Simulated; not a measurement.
Values are calculated unless marked as measured or tabulated.
Question: Pa13+, configuration [Xe] 4f14 5d10. Level of theory: Dirac Kohn-Sham, exchange-only PBE, spin-unpolarised, spherical densities, finite nucleus; Fermi nuclear charge, rms radius 5.6995 fm (a radial shooting solver on a logarithmic mesh with Libxc functionals).

Spin-orbit splittings of the eigenvalues, e(l+1/2) - e(l-1/2), with zeta = 2 splitting/(2l+1) and mean radii in bohr:

| shell | occ. | splitting (eV) | zeta (eV) | <r> j=l-1/2 | <r> j=l+1/2 |
|---|---|---|---|---|---|
| 2p | 6 | 3625 | 2417 | 0.04660 | 0.05669 |
| 3p | 6 | 832.9 | 555.3 | 0.1406 | 0.1588 |
| 3d | 10 | 170.0 | 68.02 | 0.1370 | 0.1424 |
| 4p | 6 | ? | ? | 0.3240 | 0.3602 |
| 4d | 10 | 39.95 | 15.98 | 0.3574 | 0.3683 |
| 4f | 14 | 10.33 | 2.951 | 0.3586 | 0.3640 |
| 5p | 6 | 51.81 | 34.54 | 0.7040 | 0.7773 |
| 5d | 10 | 8.115 | 3.246 | 0.8567 | 0.8796 |

Estimate the 4p splitting.

Answer: 216.2 eV (zeta = 144.2 eV).

The calculation behind this took 0.16 s (wall time) on one thread (processor not recorded).
